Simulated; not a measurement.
Reactions of Cl2H3N2V, SMILES `[NH]=[V]([NH2])([Cl])[Cl]`.

Program: an electronic-structure code. Geometries: PBE0-D4/def2-TZVP. ΔE: electronic, gas phase. CBS: MP2 limit from def2 TZ/QZ plus the TZ coupled-cluster correction, frozen cores. This one scheme is used for every species. Functionals use def2-TZVPP. B3LYP here is the variant with VWN-RPA as its local correlation; programs differ in this. For V outer-core shells are correlated without core-valence functions, which leaves a few kJ/mol of doubt a bond. Scalar relativity is left out up to krypton. One conformer a species, not always the lowest.

| reaction | CCSD(T)/CBS(def2) (eV) |
| --- | --- |
| `[NH]=[V]([NH2])([Cl])[Cl]` + H₂O → `[NH]=[V]([NH2])([OH])[Cl]` + HCl | 0.38 |
| `[NH]=[V]([NH2])([Cl])[Cl]` + HCl → `[NH]=[V]([Cl])([Cl])[Cl]` + NH₃ | -0.41 |
| `[NH]=[V]([NH2])([Cl])[Cl]` + CH₄ → `[CH3][V](=[NH])([Cl])[Cl]` + NH₃ | 1.02 |
| `[NH]=[V]([NH2])([Cl])[Cl]` + H–F → `[NH]=[V]([F])([Cl])[Cl]` + NH₃ | ? |
| `[NH]=[V]([NH2])([Cl])[Cl]` + NH₃ → `[NH]=[V]([NH2])([NH2])[Cl]` + HCl | 0.77 |

Question: Fill in the missing values. (An estimate is asked.)

Answer: The calculation gave: `[NH]=[V]([NH2])([Cl])[Cl]` + H–F → `[NH]=[V]([F])([Cl])[Cl]` + NH₃: -0.31 eV.

Largest T1 diagnostic: 0.031, for `[NH]=[V]([F])([Cl])[Cl]`, so its coupled-cluster energy is less sure.

Wall-clock times of runs on species here (2 to 10 atoms): PBE0-D4/def2-TZVPP single point (11 runs), 0.15 to 11 s each; PBE0-D4/def2-TZVP vibrational analysis (10 runs), 0.8 s to 3.2 min each. They ran on 2 to 4 threads of various AMD EPYC, Arm Neoverse and Intel Xeon processors (where recorded). Some hosts were shared, so the times are rough. The program was a development build.
